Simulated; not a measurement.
A set of 12 reactions (ligand exchange), with CCSD(T)/CBS values in kJ/mol:

| reaction | ΔE |
| --- | --- |
| `FB(F)I` + `CNC` → `CN(C)B(F)F` + HI | -77.5 |
| `B[SiH2][CH2][AlH][CH3]` + `N[SiH2]F` → `B[SiH2]N[SiH2]F` + `[CH3][AlH][CH3]` | -34.5 |
| `[OH][GeH2][CH2][SiH3]` + `O[SiH2]O` → `O[SiH2][O][GeH2][OH]` + `C[SiH3]` | -57.5 |
| `[OH][GeH2][CH2][SiH3]` + `O[SiH3]` → `[OH][GeH2][O][SiH3]` + `C[SiH3]` | -59.8 |
| `[O]=[Nb]([OH])([Cl])[Cl]` + NH₃ → `[NH2][Nb](=[O])([OH])[Cl]` + HCl | 75.9 |
| `[F][Ga]([F])[Cl]` + `O=C/C=C\O` → `[F][Ga-]1([Cl])[O]C=CC=[O+]1` + H–F | -104.0 |
| `[SiH3]BO[SiH3]` + H₂S → `[SiH3]OBS` + SiH₄ | -100.4 |
| `C#C[Si](F)(F)C#C` + HCl → `C#C[Si](F)(F)Cl` + `C#C` | -59.0 |
| `O[SiH2][SiH]([SiH3])S` + `C[SiH](N)O` → `C[SiH](O)N[SiH2]O` + `[SiH3][SiH2]S` | -78.8 |
| `C[SiH2]N` + `BS` → `BS[SiH2]C` + NH₃ | -10.2 |
| `C=C[Si](F)(F)Cl` + H–F → `C=C[Si](F)(F)F` + HCl | -52.1 |
| `FC#[C][AlH2]` + CH₃SH → `C[S][AlH2]` + `C#CF` | -40.7 |

Calculated with an electronic-structure code (gas phase, PBE0-D4/def2-TZVP geometries, no zero-point term in ΔE). CCSD(T)/CBS is the MP2 limit (def2-TZVPP, def2-QZVPP) plus CCSD(T) − MP2 in def2-TZVPP, frozen cores. This one scheme is used for every species. Functionals use def2-TZVPP. B3LYP here is the variant with VWN-RPA as its local correlation; programs differ in this. Elements past krypton have def2 core potentials. For Ga, Ge, I, Nb outer-core shells are correlated without core-valence functions, which leaves a few kJ/mol of doubt a bond. Scalar relativity is left out up to krypton. Each species was taken in one conformer, which may not be the lowest.

Give the mean, mean absolute and largest difference (level minus CCSD(T)/CBS, kJ/mol) for: r2SCAN-D4, ωB97X-V, B2PLYP, r2SCAN, PBE0, B3LYP, HF/def2-TZVPP, SCS-MP2/def2-TZVPP, CCSD/def2-TZVPP, CCSD(T)/def2-TZVPP, HF/def2-QZVPP, MP2/def2-QZVPP, HF/CBS(def2), CCSD/CBS(def2). (An estimate is asked.)

The program gave:
```tsv
level	mean	mean absolute	largest
r2SCAN-D4	0.3	3.6	11.5
ωB97X-V	-0.4	3.3	10.1
B2PLYP	-0.4	5.6	15.8
r2SCAN	0.6	4.3	14.7
PBE0	3.6	3.9	18.9
B3LYP	0.9	6.7	26.7
HF/def2-TZVPP	-6.9	11.2	-24.3
SCS-MP2/def2-TZVPP	-1.2	5.2	-9.4
CCSD/def2-TZVPP	-1.6	4.1	-7.6
CCSD(T)/def2-TZVPP	-0.7	2.6	-4.6
HF/def2-QZVPP	-7.0	11.7	-26.1
MP2/def2-QZVPP	0.2	3.5	8.9
HF/CBS(def2)	-7.0	11.8	-26.4
CCSD/CBS(def2)	-0.9	1.8	-3.0
```

The largest T1 diagnostic in the set is 0.022, for `[NH2][Nb](=[O])([OH])[Cl]` (customary mark 0.02).

CCSD(T)/CBS is a level of theory with its own doubt, and the functionals carry their triple-zeta basis error, so these figures describe this set and don't rank the functionals.

Wall-clock times of runs on species here (2 to 15 atoms): PBE0-D4/def2-TZVPP single point (42 runs), 0.15 to 9.5 s each on 2 to 4 threads, plus one NVIDIA H100 GPU for 2 of the runs; wB97X-V/def2-TZVPP single point (42 runs), 0.4 to 46 s each on 2 to 4 threads, plus one NVIDIA H100 GPU for 2 of the runs; MP2/def2-QZVPP single point (29 runs), 4.3 to 58 s each on 2 to 4 threads, plus one NVIDIA H100 GPU for 3 of the runs; PBE0-D4/def2-TZVP vibrational analysis (36 runs), 1.2 s to 4.3 min each on 2 to 4 threads, plus one NVIDIA H100 GPU for one of the runs. They ran on various AMD EPYC, Arm Neoverse and Intel Xeon processors (where recorded). Some hosts and some GPUs were shared with other jobs. The program was a development build.
